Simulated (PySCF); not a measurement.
**Ds(87+) (darmstadtium, charge +87) across methods**

[Ar] 3d5, high-spin 6S determinant. All numbers are calculated (PySCF 2.14, no relativity, point nucleus, in an uncontracted even-tempered set (16 s from 34 bohr⁻², ratio 2.5; 10 p from 44 bohr⁻², ratio 2.5; 7 d from 44 bohr⁻², ratio 2.5; 4 f from 160 bohr⁻², ratio 2.7; 3 g from 240 bohr⁻², ratio 2.7)).

| method | E (hartree) | mean ε 3p α (eV) | mean ε 3p β (eV) | mean ε 3d α (eV) | Σ⟨r²⟩ (bohr²) | ⟨S²⟩ |
| --- | --- | --- | --- | --- | --- | --- |
| PBE | -30092.13 | -13204.7 | -13163.2 | -12735.9 | 0.2438 | 8.750 |
| B97-3 | -30092.13 | -13243.0 | -13187.9 | -12769.0 | 0.2438 | 8.750 |
| LDA | -30078.99 | -13201.3 | -13160.0 | -12733.9 | 0.2439 | 8.750 |
| PBE0 | -30092.55 | -13240.3 | -13185.7 | -12766.0 | 0.2438 | 8.750 |
| UHF | -30092.57234 | -13345.3 | -13250.6 | -12854.5 | 0.2438 | 8.750 |
| r2SCAN0 | -30093.45 | -13254.8 | -13191.6 | -12775.0 | 0.2438 | 8.750 |
| r2SCAN | -30093.32 | -13224.3 | -13171.2 | -12748.0 | 0.2438 | 8.750 |

A non-relativistic calculation at this Z misses sizeable relativistic shifts. Spin-orbit coupling, which splits the p, d and f shells strongly at this Z, is absent. Spin-orbit coupling is strong in this species (close to jj coupling), so the high-spin LS determinant is a model state, not a physical level.
